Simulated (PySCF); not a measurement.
An unknown gives this computed stick spectrum. Method: TDDFT B3LYP/def2-SVPD, vertical, gas phase, core orbitals frozen in the response in PySCF. Geometries: PBE0-D3(BJ)/def2-SVP, one conformer each.

```
state  ν̃ (cm⁻¹)       f  main configurations (H = HOMO, L = LUMO)
   S1      53630  0.0041                                 H→L (92%)
   S2      54470  0.0035                               H-1→L (86%)
   S3      57030   0.025                  H-2→L (74%), H-3→L (10%)
   S4      58700  0.0088                   H-3→L (67%), H-2→L (8%)
   S5      59750   0.043                  H→L+1 (64%), H-4→L (14%)
   S6      60670  0.0001                             H-1→L+1 (79%)
```

Problem. Which candidate is it? All have the formula C4H5Cl2F.
A. `FC/C=C/C(Cl)Cl`
B. `FC/C=C\C(Cl)Cl`
C. `F[C@@H]1C[C@H]1C(Cl)Cl`

Solution. C. Its S1, at 6.65 eV, is the highest among the candidates; the nearest of the others has S1 at 6.22 eV. S1 is HOMO→LUMO (92%). Löwdin shares by element: HOMO chlorine 47%, carbon 31% or more (atoms not listed hold the other 22%); LUMO chlorine 64%, carbon 25% or more. At the same level the other candidates give, for their lowest levels:
- `FC/C=C/C(Cl)Cl`: 6.22 eV (f 0.000); 6.30 eV (f 0.207); 6.44 eV (f 0.000); 6.67 eV (f 0.193); 6.80 eV (f 0.064); HOMO -7.78, LUMO -1.12 eV
- `FC/C=C\C(Cl)Cl`: 5.80 eV (f 0.137); 5.98 eV (f 0.008); 6.07 eV (f 0.001); 6.25 eV (f 0.056); 6.59 eV (f 0.006); HOMO -7.81, LUMO -1.60 eV

Shape of the structure used: `[F:1][C@@H:2]1[CH2:3][C@H:4]1[CH:5]([Cl:6])[Cl:7]`: C3–C4–C5–Cl6 -81°.

Run times: 3 timed runs behind this (TDDFT B3LYP/def2-SVPD; inputs of 12 atoms) took 64 to 72 s of wall time each, on one thread (processor not recorded).
